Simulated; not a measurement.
Reactions of CH$_{7}$NOSi$_{2}$ (`C=N[SiH2]O[SiH3]`).

Gas-phase electronic energies from the program, PBE0-D4/def2-TZVP geometries. CCSD(T)/CBS adds triple-zeta CCSD(T) − MP2 to the extrapolated MP2 energy (def2 sets, frozen cores). This one scheme is used for every species. DFT in def2-TZVPP. Elements past krypton have def2 core potentials. For Sb, Sn, Te outer-core shells are correlated without core-valence functions, which leaves a few kJ/mol of doubt a bond. Each species was taken in one conformer, which may not be the lowest.

| reaction | B2PLYP (kJ/mol) | r2SCAN-D4 (kJ/mol) |
| --- | --- | --- |
| `C=N[SiH2]O[SiH3]` + `N[SiH3]` → `C=N[SiH2]N[SiH3]` + `O[SiH3]` | 56 | 54 |
| `C=N[SiH2]O[SiH3]` + H₂S → `[SiH3]O[SiH2]S` + `C=N` | -13 | -18 |
| `C=N[SiH2]O[SiH3]` + `FC(F)(F)[TeH]` → `C=N[SiH2][TeH]` + `FC(F)(F)O[SiH3]` | 17 | 9 |
| `C=N[SiH2]O[SiH3]` + `[CH3][AlH2]` → `[AlH2][SiH2]O[SiH3]` + `C=NC` | 121 | 118 |
| `C=N[SiH2]O[SiH3]` + `[OH][Al]([OH])[SH]` → `C=N[SiH2]S` + `[OH][Al]([OH])[O][SiH3]` | 10 | 11 |
| `C=N[SiH2]O[SiH3]` + `[SiH3]N1BC1` → `C=N[SiH2]N1BC1` + `[SiH3]O[SiH3]` | 8 | 9 |
| `C=N[SiH2]O[SiH3]` + `[SbH3]` → `[SiH3]O[SiH3]` + `C=[N][SbH2]` | 72 | 77 |
| `C=N[SiH2]O[SiH3]` + `CC(=S)[SiH2]O` → `O[SiH2][SiH2]O[SiH3]` + `C=NC(C)=S` | 81 | 70 |
| `C=N[SiH2]O[SiH3]` + `[SH][SnH3]` → `[SiH3]O[SiH2]S` + `C=[N][SnH3]` | 53 | 52 |

Problem. Give the CCSD(T)/CBS values in the same order. (An estimate is asked.)

Solution. The calculation gave: 53, -17, 14, 119, 12, 7, 72, 85, 51 kJ/mol.

Largest T1 diagnostic: 0.017, for `C=NC(C)=S`.

Wall-clock times of runs on species here (3 to 13 atoms): PBE0-D4/def2-TZVPP single point (26 runs), 0.25 to 6.5 s each; PBE0-D4/def2-TZVP vibrational analysis (21 runs), 2.9 s to 4 min each. They ran on 2 to 4 threads of various AMD EPYC, Arm Neoverse and Intel Xeon processors (where recorded). Some hosts were shared with other jobs. The program was a development build.
